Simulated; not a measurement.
Starting geometry of a relaxation: CH6Cl2Si2 (intended: SMILES ClC[SiH2][SiH2]Cl), torsions set: Cl1-C2-Si3-Si4 = -60 deg, C2-Si3-Si4-Cl5 = 60 deg.

```xyz
11

Cl    -1.3390     0.8500     1.9016
C     -1.5417     0.6524     0.1459
Si    -0.3854    -0.6735    -0.4830
Si     1.7372    -0.1153    -0.0600
Cl     2.0166     0.1038     2.0034
H     -2.5887     0.3561    -0.0693
H     -1.3179     1.6114    -0.3649
H     -0.5573    -0.8046    -1.9371
H     -0.7012    -1.9567     0.1616
H      2.0517     1.1508    -0.7379
H      2.6259    -1.1745    -0.5603
```
Charge 0, spin multiplicity 1.

Method: PBE0/def2-TZVP, restricted as run.

After 17 energy evaluations the energy has fallen by 4.34 kcal/mol and the intended bonds are there. The end point (C1): minimum. The set torsions now read -57, 86°.

Final geometry:
```xyz
11

Cl    -1.4023     1.1651     1.7350
C     -1.6203     0.6728     0.0333
Si    -0.4206    -0.7220    -0.3974
Si     1.8081    -0.0930    -0.0106
Cl     2.3542    -0.4327     1.9462
H     -2.6579     0.3605    -0.0892
H     -1.4525     1.5534    -0.5875
H     -0.5832    -1.0310    -1.8485
H     -0.7591    -1.9316     0.3955
H      2.0140     1.3484    -0.3057
H      2.7197    -0.8900    -0.8712
```

Another start of this set ends 1.05 kcal/mol lower at this level (same bonds; that end against this one: another conformation, C–Si–Si–Cl torsions 53° against 86°; C1). Bonds are judged by distance (1.2 times the sum of covalent radii, 1.32 for bridging hydrogen, 1.5 where pieces are held stiffly; atoms across a flat four-ring of two O, N, S or halogen bridges, and doubly bridged s-block atoms, are not joined).
